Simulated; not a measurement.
Nudged elastic band run: C2H8AlFS

Input:

```yaml
crystal:
  periodic: [false, false, false]
  atoms:
    - { symbol: Al, position_ang: [1.152036, -0.243314, 0.068737] }
    - { symbol: S, position_ang: [1.881674, -0.084517, -1.991372] }
    - { symbol: C, position_ang: [0.211363, -1.799261, 0.736685] }
    - { symbol: F, position_ang: [1.627468, 0.984204, 1.10777] }
    - { symbol: H, position_ang: [-1.002142, 0.889898, -1.069888] }
    - { symbol: C, position_ang: [-1.483842, 1.270747, -0.154044] }
    - { symbol: H, position_ang: [2.472976, 1.116152, -1.78186] }
    - { symbol: H, position_ang: [-0.245783, -2.387798, -0.075805] }
    - { symbol: H, position_ang: [-0.580169, -1.517952, 1.450353] }
    - { symbol: H, position_ang: [0.91285, -2.462881, 1.272721] }
    - { symbol: H, position_ang: [-2.016501, 2.197931, -0.411113] }
    - { symbol: H, position_ang: [-2.1943, 0.526468, 0.230806] }
    - { symbol: H, position_ang: [-0.735732, 1.510422, 0.61711] }
magnetization:
  spin_polarized: true
basis:
  gaussian: { orbitals: def2-SVP }
hamiltonian:
  xc: b3lyp
  dispersion: d4
neb:
  order_check: false
  images: 7
  f_tol: 0.03
  max_iterations: 60
  final_atoms:
    - { symbol: Al, position_ang: [0.16924464, 0.08185871, 0.49596385] }
    - { symbol: S, position_ang: [1.19561825, 0.24782858, -1.95040856] }
    - { symbol: C, position_ang: [0.17075971, -1.86190859, 0.72766774] }
    - { symbol: F, position_ang: [1.50485902, 0.9002869, 1.14327258] }
    - { symbol: H, position_ang: [0.86046617, 1.54808438, -2.12339042] }
    - { symbol: C, position_ang: [-1.4432955, 1.16257496, 0.2223919] }
    - { symbol: H, position_ang: [2.39757677, 0.56224798, -1.41161399] }
    - { symbol: H, position_ang: [-0.50721015, -2.36937798, 0.01941029] }
    - { symbol: H, position_ang: [-0.16821857, -2.13459818, 1.74339913] }
    - { symbol: H, position_ang: [1.17626789, -2.29915836, 0.60186237] }
    - { symbol: H, position_ang: [-2.10764771, 0.73990211, -0.55211602] }
    - { symbol: H, position_ang: [-2.04101914, 1.22059084, 1.14986963] }
    - { symbol: H, position_ang: [-1.20750339, 2.20176764, -0.06620851] }
  initial_path:
    images:
      - { positions_ang: [[1.152036, -0.243314, 0.068737], [1.881674, -0.084517, -1.991372], [0.211363, -1.799261, 0.736685], [1.627468, 0.984204, 1.10777], [-1.002142, 0.889898, -1.069888], [-1.483842, 1.270747, -0.154044], [2.472976, 1.116152, -1.78186], [-0.245783, -2.387798, -0.075805], [-0.580169, -1.517952, 1.450353], [0.91285, -2.462881, 1.272721], [-2.016501, 2.197931, -0.411113], [-2.1943, 0.526468, 0.230806], [-0.735732, 1.510422, 0.61711]] }
      - { positions_ang: [[1.01971827, -0.21108235, 0.14780037], [1.71021731, 0.00887987, -2.03280458], [0.1843959, -1.83950118, 0.76125075], [1.61743152, 0.97066901, 1.13610427], [-0.77738581, 0.87680895, -1.06175507], [-1.38712474, 1.27703566, -0.15871716], [2.33327522, 1.17349746, -1.78348841], [-0.23715093, -2.413667, -0.07346979], [-0.6176489, -1.64026906, 1.47282687], [0.91583303, -2.47931008, 1.27380178], [-1.94925987, 2.08546937, -0.53738344], [-2.07187545, 0.53811929, 0.26777861], [-0.74052756, 1.65344907, 0.58815581]] }
      - { positions_ang: [[0.88740055, -0.17885071, 0.22686373], [1.53876063, 0.10227674, -2.07423717], [0.1574288, -1.87974137, 0.7858165], [1.60739504, 0.95713403, 1.16443853], [-0.55262962, 0.86371991, -1.05362213], [-1.29040749, 1.28332431, -0.16339031], [2.19357445, 1.23084292, -1.78511682], [-0.22851886, -2.43953601, -0.07113458], [-0.65512881, -1.76258612, 1.49530074], [0.91881607, -2.49573916, 1.27488256], [-1.88201873, 1.97300775, -0.66365387], [-1.9494509, 0.54977058, 0.30475121], [-0.74532311, 1.79647613, 0.55920162]] }
      - { positions_ang: [[0.75508282, -0.14661906, 0.3059271], [1.36730394, 0.19567361, -2.11566975], [0.1304617, -1.91998155, 0.81038225], [1.59735857, 0.94359904, 1.1927728], [-0.32787343, 0.85063086, -1.0454892], [-1.19369023, 1.28961297, -0.16806347], [2.05387367, 1.28818837, -1.78674523], [-0.21988679, -2.46540501, -0.06879937], [-0.69260871, -1.88490317, 1.51777461], [0.9217991, -2.51216824, 1.27596333], [-1.8147776, 1.86054612, -0.78992431], [-1.82702636, 0.56142186, 0.34172382], [-0.75011867, 1.9395032, 0.53024743]] }
      - { positions_ang: [[0.62276509, -0.11438741, 0.38499047], [1.19584725, 0.28907047, -2.15710234], [0.1034946, -1.96022174, 0.83494799], [1.58732209, 0.93006405, 1.22110706], [-0.10311724, 0.83754182, -1.03735627], [-1.09697298, 1.29590163, -0.17273662], [1.9141729, 1.34553383, -1.78837364], [-0.21125473, -2.49127401, -0.06646416], [-0.73008862, -2.00722023, 1.54024848], [0.92478213, -2.52859733, 1.27704411], [-1.74753646, 1.7480845, -0.91619475], [-1.70460181, 0.57307315, 0.37869642], [-0.75491422, 2.08253026, 0.50129324]] }
      - { positions_ang: [[0.50938498, -0.06532588, 0.41273381], [1.19579, 0.27876, -2.10542889], [0.12031087, -1.93564345, 0.80812793], [1.56670632, 0.92261977, 1.20164844], [0.13777861, 1.01517746, -1.3088648], [-1.18355361, 1.26256996, -0.07395449], [2.03502386, 1.14971237, -1.69418373], [-0.28524358, -2.4608, -0.04499555], [-0.58962111, -2.03906472, 1.59103614], [0.98765357, -2.47123758, 1.10824867], [-1.83756427, 1.4960389, -0.82517507], [-1.78870614, 0.73495258, 0.57148972], [-0.86806151, 2.11233961, 0.3594178]] }
      - { positions_ang: [[0.39600487, -0.01626435, 0.44047716], [1.19573275, 0.26844952, -2.05375545], [0.13712715, -1.91106516, 0.78130786], [1.54609055, 0.91517548, 1.18218982], [0.37867446, 1.1928131, -1.58037334], [-1.27013424, 1.22923829, 0.02482764], [2.15587483, 0.9538909, -1.59999381], [-0.35923244, -2.43032599, -0.02352694], [-0.44915359, -2.0709092, 1.64182381], [1.05052501, -2.41387784, 0.93945324], [-1.92759209, 1.2439933, -0.73415538], [-1.87281047, 0.896832, 0.76428302], [-0.98120881, 2.14214895, 0.21754237]] }
      - { positions_ang: [[0.28262475, 0.03279718, 0.46822051], [1.1956755, 0.25813905, -2.002082], [0.15394343, -1.88648687, 0.7544878], [1.52547479, 0.90773119, 1.1627312], [0.61957032, 1.37044874, -1.85188188], [-1.35671487, 1.19590663, 0.12360977], [2.2767258, 0.75806944, -1.5058039], [-0.43322129, -2.39985199, -0.00205832], [-0.30868608, -2.10275369, 1.69261147], [1.11339645, -2.3565181, 0.7706578], [-2.0176199, 0.99194771, -0.6431357], [-1.95691481, 1.05871142, 0.95707633], [-1.0943561, 2.1719583, 0.07566693]] }
      - { positions_ang: [[0.16924464, 0.08185871, 0.49596385], [1.19561825, 0.24782858, -1.95040856], [0.17075971, -1.86190859, 0.72766774], [1.50485902, 0.9002869, 1.14327258], [0.86046617, 1.54808438, -2.12339042], [-1.4432955, 1.16257496, 0.2223919], [2.39757677, 0.56224798, -1.41161399], [-0.50721015, -2.36937798, 0.01941029], [-0.16821857, -2.13459818, 1.74339913], [1.17626789, -2.29915836, 0.60186237], [-2.10764771, 0.73990211, -0.55211602], [-2.04101914, 1.22059084, 1.14986963], [-1.20750339, 2.20176764, -0.06620851]] }
```

Run as:

```bash
$ dft run input.yaml --threads 4 --pin off --max-ram 5120MiB --backend cpu --events-out ev --progress --plain --runs-dir out
```

Output, in part (warnings, iteration lines, the closing report on the highest movable image, with atoms numbered from 0):

```
NEB end point (image 0): max|allowed force component| = 2.562e-2 eV/Å (the criterion of neb.relax_end_points is 1.000e-2)
NEB end point (image 8): max|allowed force component| = 4.557e-3 eV/Å (the criterion of neb.relax_end_points is 1.000e-2)
NEB iter   1: max|band force component| = 5.596e0 eV/Å  barrier→ = 2.4749 eV  barrier← = 1.6489 eV  Δτ_max = 0.2000 Å  (251 SCF iters)
NEB iter   2: max|band force component| = 1.513e0 eV/Å  barrier→ = 1.5537 eV  barrier← = 0.7277 eV  Δτ_max = 0.2000 Å  (211 SCF iters)
NEB iter   3: max|band force component| = 7.974e-1 eV/Å  barrier→ = 1.3886 eV  barrier← = 0.5626 eV  Δτ_max = 0.1729 Å  (206 SCF iters)
NEB iter   4: max|band force component| = 1.032e0 eV/Å  barrier→ = 1.4563 eV  barrier← = 0.6303 eV  CI = image 4  Δτ_max = 0.1831 Å  (203 SCF iters)
NEB iter   5: max|band force component| = 6.096e-1 eV/Å  barrier→ = 1.6071 eV  barrier← = 0.7811 eV  CI = image 4  Δτ_max = 0.0949 Å  (201 SCF iters)
NEB iter   6: max|band force component| = 2.875e-1 eV/Å  barrier→ = 1.5924 eV  barrier← = 0.7664 eV  CI = image 4  Δτ_max = 0.0737 Å  (201 SCF iters)
NEB iter   7: max|band force component| = 1.335e-1 eV/Å  barrier→ = 1.5859 eV  barrier← = 0.7599 eV  CI = image 4  Δτ_max = 0.0830 Å  (204 SCF iters)
NEB iter   8: max|band force component| = 9.223e-2 eV/Å  barrier→ = 1.5831 eV  barrier← = 0.7571 eV  CI = image 4  Δτ_max = 0.0592 Å  (200 SCF iters)
NEB iter   9: max|band force component| = 7.534e-2 eV/Å  barrier→ = 1.5809 eV  barrier← = 0.7549 eV  CI = image 4  Δτ_max = 0.0816 Å  (205 SCF iters)
NEB iter  10: max|band force component| = 9.960e-2 eV/Å  barrier→ = 1.5797 eV  barrier← = 0.7537 eV  CI = image 4  Δτ_max = 0.0408 Å  (199 SCF iters)
NEB iter  11: max|band force component| = 8.937e-2 eV/Å  barrier→ = 1.5789 eV  barrier← = 0.7529 eV  CI = image 4  Δτ_max = 0.0408 Å  (202 SCF iters)
NEB iter  12: max|band force component| = 4.366e-2 eV/Å  barrier→ = 1.5781 eV  barrier← = 0.7521 eV  CI = image 4  Δτ_max = 0.0333 Å  (200 SCF iters)
NEB iter  13: max|band force component| = 3.000e-2 eV/Å  barrier→ = 1.5775 eV  barrier← = 0.7515 eV  CI = image 4  Δτ_max = 0.0246 Å  (192 SCF iters)
NEB iter  14: max|band force component| = 5.831e-2 eV/Å  barrier→ = 1.5770 eV  barrier← = 0.7510 eV  CI = image 4  Δτ_max = 0.0123 Å  (188 SCF iters)
NEB iter  15: max|band force component| = 1.857e-2 eV/Å  barrier→ = 1.5768 eV  barrier← = 0.7508 eV  CI = image 4  Δτ_max = 0.0216 Å  (166 SCF iters)
NEB iter  16: max|band force component| = 1.528e-2 eV/Å  barrier→ = 1.5764 eV  barrier← = 0.7504 eV  CI = image 4  Δτ_max = 0.0210 Å  (27 SCF iters)
NEB iter  17: max|band force component| = 3.202e-2 eV/Å  barrier→ = 1.5761 eV  barrier← = 0.7501 eV  CI = image 4  Δτ_max = 0.0246 Å  (27 SCF iters)
NEB iter  18: max|band force component| = 2.739e-2 eV/Å  barrier→ = 1.5758 eV  barrier← = 0.7498 eV  CI = image 4  Δτ_max = 0.0247 Å  (184 SCF iters)
NEB iter  19: max|band force component| = 4.822e-2 eV/Å  barrier→ = 1.5756 eV  barrier← = 0.7496 eV  CI = image 4  Δτ_max = 0.0492 Å  (30 SCF iters)
NEB iter  20: max|band force component| = 2.752e-2 eV/Å  barrier→ = 1.5753 eV  barrier← = 0.7494 eV  CI = image 4  Δτ_max = 0.0982 Å  (363 SCF iters)
NEB iter  21: max|band force component| = 1.160e-1 eV/Å  barrier→ = 1.5758 eV  barrier← = 0.7498 eV  CI = image 4  Δτ_max = 0.0494 Å  (29 SCF iters)
NEB iter  22: max|band force component| = 1.404e-1 eV/Å  barrier→ = 1.5818 eV  barrier← = 0.7558 eV  CI = image 4  Δτ_max = 0.0247 Å  (197 SCF iters)
NEB iter  23: max|band force component| = 7.243e-2 eV/Å  barrier→ = 1.5759 eV  barrier← = 0.7499 eV  CI = image 4  Δτ_max = 0.0492 Å  (192 SCF iters)
NEB iter  24: max|band force component| = 3.293e-2 eV/Å  barrier→ = 1.5748 eV  barrier← = 0.7488 eV  CI = image 4  Δτ_max = 0.0639 Å  (186 SCF iters)
NEB iter  25: max|band force component| = 3.027e-2 eV/Å  barrier→ = 1.5748 eV  barrier← = 0.7488 eV  CI = image 4  Δτ_max = 0.0223 Å  (181 SCF iters)
NEB iter  26: max|band force component| = 2.457e-2 eV/Å  barrier→ = 1.5748 eV  barrier← = 0.7488 eV  CI = image 4  Δτ_max = 0.0000 Å  (361 SCF iters)
Total energy: -22348.30123951 eV, -821.2849223294 hartree
Atom 0 at     0.527255    -0.057304     0.355625 Å, force    -0.001074    -0.000561    -0.000389 eV/Å
Atom 1 at     1.350621     0.355126    -1.887058 Å, force    -0.000231     0.001419    -0.000083 eV/Å
Atom 2 at     0.022270    -1.904658     0.668918 Å, force     0.000097    -0.000157    -0.000628 eV/Å
Atom 3 at     1.569540     0.778614     1.376070 Å, force     0.000425    -0.000240     0.000090 eV/Å
Atom 4 at     0.053094     0.933623    -1.145240 Å, force     0.000711    -0.000262    -0.000510 eV/Å
Atom 5 at    -1.082097     1.190903    -0.099354 Å, force    -0.000090    -0.000349     0.000713 eV/Å
Atom 6 at     2.097103     1.402389    -1.462277 Å, force    -0.000043    -0.000249     0.000179 eV/Å
Atom 7 at    -0.603868    -2.310401    -0.143419 Å, force     0.000133    -0.000271     0.000548 eV/Å
Atom 8 at    -0.547484    -2.006816     1.608604 Å, force    -0.000023     0.000472     0.000454 eV/Å
Atom 9 at     0.915064    -2.546699     0.753221 Å, force     0.000013     0.000107     0.000298 eV/Å
Atom 10 at    -1.920295     0.734702    -0.648808 Å, force    -0.000285     0.000180    -0.000249 eV/Å
Atom 11 at    -1.356979     1.169167     0.976495 Å, force     0.000048    -0.000185    -0.000117 eV/Å
Atom 12 at    -1.024327     2.261453    -0.352677 Å, force     0.000318     0.000094    -0.000308 eV/Å
Dipole moment:    -0.296947     0.090462    -0.227105 e Å
```

The forces met the threshold. The band force fell under the threshold earlier too, but the program's further tests of the path sent the band on. Neighbouring images differ by up to 1.4 eV, so the band resolves the path poorly. A vibrational analysis at the climbing image gives one clearly imaginary mode, 1056i cm⁻¹: a first-order saddle point. The orbitals stay closed-shell, which can raise the energy where a bond breaks towards radicals; this wasn't checked here.

Final band (atoms are numbered from 1 in the order of the input):

| image | path coordinate (Å) | energy (kcal/mol) | H5–C6 (Å) | Al1–C6 (Å) | S2–H5 (Å) |
| --- | --- | --- | --- | --- | --- |
| 0 | 0.00 | 0.0 | 1.10 | 3.05 | 3.18 |
| 1 | 1.05 | 0.3 | 1.10 | 3.06 | 3.14 |
| 2 | 2.11 | 0.6 | 1.10 | 3.03 | 3.03 |
| 3 | 3.16 | 2.9 | 1.11 | 2.69 | 2.54 |
| 4 | 4.22 | 36.3 | 1.56 | 2.09 | 1.60 |
| 5 | 4.87 | 25.6 | 2.16 | 1.98 | 1.37 |
| 6 | 5.53 | 20.1 | 2.79 | 1.96 | 1.35 |
| 7 | 6.19 | 19.2 | 3.15 | 1.96 | 1.35 |
| 8 | 6.85 | 19.0 | 3.31 | 1.96 | 1.35 |

Run time: 13 min on 4 threads of Arm Neoverse N1, on a shared host, peak memory 0.46 GiB.
